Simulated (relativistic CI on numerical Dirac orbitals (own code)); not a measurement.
Computed by Dirac-Coulomb-Breit CI, KLI orbitals optimised for each configuration, QED by a radiative potential, unscaled Slater integrals (own radial code, finite nucleus).

CI space (outside the closed core [Ne]): 3s2.3p6.3d7, 3s2.3p5.3d8, 3s2.3p4.3d9, 3s.3p6.3d8, 3p6.3d9, 3s.3p5.3d9, 3s2.3p6.3d6.4s, 3s2.3p6.3d6.4p, 3s2.3p4.3d8.4s, 3s2.3p6.3d6.4d, 3s2.3p5.3d7.4s, 3s2.3p6.3d6.4f, 3s2.3p4.3d8.4p, 3s2.3p6.3d5.4s2, 3s2.3p5.3d7.4p, 3s2.3p4.3d8.4d, 3s2.3p6.3d5.4s.4p, 3s.3p5.3d8.4s, 3s2.3p5.3d7.4d, 3s2.3p6.3d5.4s.4d, 3s2.3p6.3d6.5s, 3s2.3p6.3d5.4p2, 3s.3p5.3d8.4p, 3s2.3p5.3d6.4s2, 3s.3p6.3d7.4s, 3s2.3p6.3d6.5p, 3s.3p5.3d8.4d, 3s2.3p6.3d6.5d, 3s2.3p6.3d6.5f, 3s2.3p6.3d6.5g, 3p6.3d8.4s, 3s.3p6.3d7.4p, 3s2.3p4.3d7.4s2, 3p6.3d8.4p, 3s.3p6.3d6.4s2, 3s2.3p5.3d7.5s. Levels of other configurations are missing.

At this charge energies of transitions that change n are usually good to better than 1 %, and those within a shell (Δn = 0) to a few per cent.

Outline of the computed level scheme of Sg LXXXII. Lowest level of each configuration: 3s2.3p6.3d7 4F_9/2 at 0.00 eV; 3s2.3p5.3d8 4G°_11/2 at 931.80 eV.

Some strong electric-dipole decays among the lowest 45 levels: 3s2.3p5.3d8 2F°_7/2 → 3s2.3p6.3d7 4F_9/2 (1.0e+13 s⁻¹); 3s2.3p5.3d8 2G°_9/2 → 3s2.3p6.3d7 2H_11/2 (8.3e+12 s⁻¹); 3s2.3p5.3d8 2G°_7/2 → 3s2.3p6.3d7 4F_9/2 (8.2e+12 s⁻¹); 3s2.3p5.3d8 4S°_3/2 → 3s2.3p6.3d7 4P_5/2 (8.2e+12 s⁻¹); 3s2.3p5.3d8 2P°_3/2 → 3s2.3p6.3d7 2D_5/2 (7.6e+12 s⁻¹); 3s2.3p5.3d8 2P°_1/2 → 3s2.3p6.3d7 2P_3/2 (6.5e+12 s⁻¹); 3s2.3p5.3d8 2G°_7/2 → 3s2.3p6.3d7 2H_9/2 (5.6e+12 s⁻¹); 3s2.3p5.3d8 2D°_5/2 → 3s2.3p6.3d7 2D_5/2 (5.2e+12 s⁻¹).

LS names give the leading component of a level, which can be under half, so a name can repeat, a term be missing and a line seem to break the LS rules.

The calculation behind this took 8.2 s (wall time) on one thread (processor not recorded).
